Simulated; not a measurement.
Eu+, configuration [Kr] 4d10 4f7 5s1.75 5p6 6s1 5d0.25 (fractional occupations, a model configuration).

Calculated with a radial shooting solver on a logarithmic mesh with Libxc functionals: Dirac Kohn-Sham, Wu-Cohen GGA, spin-unpolarised, spherical densities, point nucleus; open shells fill j = l - 1/2 first.

Energy parts (hartree):
part                       energy
total                 -10850.6600
kinetic                11799.7450
electron-nucleus      -26614.9879
Hartree                 4206.6605
exchange-correlation    -242.0776

Orbitals (lengths in bohr, moments of r in powers of bohr; r(90%) holds 90 % of the orbital's charge):
| orbital | occ. | eigenvalue (hartree) | r(90%) | <r^2> | <r> | <r^4> | small-component weight |
|---|---|---|---|---|---|---|---|
| 1s1/2 | 2 | -1775.869 | 0.0403 | 0.0006793 | 0.02232 | 1.226e-06 | 5.50e-02 |
| 2s1/2 | 2 | -291.6765 | 0.147 | 0.01062 | 0.09459 | 0.0001954 | 1.21e-02 |
| 2p1/2 | 2 | -276.7520 | 0.130 | 0.007724 | 0.07906 | 0.0001212 | 1.22e-02 |
| 2p3/2 | 4 | -252.9332 | 0.139 | 0.008962 | 0.08580 | 0.0001577 | 1.13e-02 |
| 3s1/2 | 2 | -64.36509 | 0.366 | 0.07110 | 0.2492 | 0.007650 | 3.81e-03 |
| 3p1/2 | 2 | -57.91633 | 0.359 | 0.06634 | 0.2388 | 0.006979 | 3.76e-03 |
| 3p3/2 | 4 | -53.06194 | 0.377 | 0.07348 | 0.2517 | 0.008503 | 3.52e-03 |
| 3d3/2 | 4 | -41.89206 | 0.349 | 0.05887 | 0.2236 | 0.006206 | 3.40e-03 |
| 3d5/2 | 6 | -40.83576 | 0.355 | 0.06087 | 0.2276 | 0.006597 | 3.33e-03 |
| 4s1/2 | 2 | -12.97405 | 0.814 | 0.3620 | 0.5662 | 0.1909 | 1.21e-03 |
| 4p1/2 | 2 | -10.48383 | 0.843 | 0.3821 | 0.5793 | 0.2188 | 1.13e-03 |
| 4p3/2 | 4 | -9.41198 | 0.886 | 0.4217 | 0.6087 | 0.2666 | 1.05e-03 |
| 4d3/2 | 4 | -5.31181 | 0.976 | 0.4886 | 0.6486 | 0.3904 | 8.82e-04 |
| 4d5/2 | 6 | -5.11967 | 0.992 | 0.5044 | 0.6591 | 0.4164 | 8.59e-04 |
| 4f5/2 | 6 | -0.36667 | 1.67 | 1.236 | 0.9516 | 5.098 | 4.72e-04 |
| 4f7/2 | 1 | -0.34392 | 1.71 | 1.291 | 0.9696 | 5.710 | 4.62e-04 |
| 5s1/2 | 1.75 | -1.89598 | 1.99 | 2.139 | 1.379 | 6.816 | 2.52e-04 |
| 5p1/2 | 2 | -1.22624 | 2.28 | 2.744 | 1.554 | 11.75 | 1.97e-04 |
| 5p3/2 | 4 | -1.08459 | 2.43 | 3.099 | 1.651 | 15.05 | 1.76e-04 |
| 5d3/2 | 0.25 | -0.28013 | 4.29 | 8.709 | 2.698 | 145.2 | 6.61e-05 |
| 5d5/2 | 0 | -0.27074 | 4.39 | 9.155 | 2.766 | 160.2 | 6.28e-05 |
| 6s1/2 | 1 | -0.31777 | 5.52 | 16.26 | 3.802 | 396.7 | 3.44e-05 |
| 6p1/2 | 0 | -0.20564 | 6.91 | 25.15 | 4.722 | 961.1 | 2.23e-05 |
| 6p3/2 | 0 | -0.19269 | 7.24 | 27.74 | 4.963 | 1161 | 2.05e-05 |

The highest occupied level is 5d3/2 at -7.623 eV. The density falls to 0.001 e/bohr^3 at r = 4.54 bohr.

Timing: the run behind this took 0.2 s on one thread (processor not recorded).
